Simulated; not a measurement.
All-electron atom: neutral mendelevium in [Rn] 5f13 7s2. Calculated with a radial shooting solver on a logarithmic mesh with Libxc functionals: scalar-relativistic Kohn-Sham, BLYP, spin-polarised, spherical densities, finite nucleus; open shells are filled with parallel spins first (spin-orbit coupling, left out, can overturn this in heavy ions); Fermi nuclear charge, rms radius 5.89 fm (estimated from 0.836 A^(1/3) + 0.57 fm).

Radial electron density D(r) = 4 pi r^2 rho(r):

```
   r/bohr * D(r) (the largest magnitude, 204, reaches the edge; | marks zero)
 0.002478 |                        *
 0.002908 |                           *
  0.00344 |                               *
 0.004037 |                                  *
 0.004738 |                                     *
  0.00556 |                                       *
 0.006524 |                                        *
 0.007656 |                                        *
 0.008985 |                                       *
  0.01054 |                                     *
  0.01247 |                                   *
  0.01464 |                                  *
  0.01718 |                                   *
  0.02016 |                                      *
  0.02365 |                                           *
  0.02776 |                                                 *
  0.03257 |                                                     *
  0.03823 |                                                      *
  0.04522 |                                                   *
  0.05307 |                                              *
  0.06227 |                                           *
  0.07308 |                                            *
  0.08576 |                                                 *
   0.1006 |                                                     *
   0.1181 |                                                   *
   0.1386 |                                           *
   0.1639 |                                   *
   0.1924 |                                  *
   0.2258 |                                      *
   0.2649 |                                       *
   0.3109 |                                 *
   0.3649 |                       *
   0.4282 |               *
   0.5025 |             *
   0.5944 |             *
   0.6975 |            *
   0.8186 |         *
   0.9606 |       *
    1.127 |     *
    1.323 |   *
    1.552 |  *
    1.822 | *
    2.155 |*
    2.529 |*
    2.968 *
    3.483 *
    4.087 *
    4.796 *
    5.628 *
    6.605 *
    7.813 *
    9.169 *
    10.76 *
    12.63 *
```

D(r) has 5 maxima, at r = 0.00701, 0.0367, 0.105, 0.251, 0.562 bohr, and minima at 0.0148, 0.0648, 0.182, 0.515 bohr, inside which lie 1.80, 10.66, 30.34, 63.61 electrons.

The run behind this needed 0.41 s (wall time) on one thread (processor not recorded).
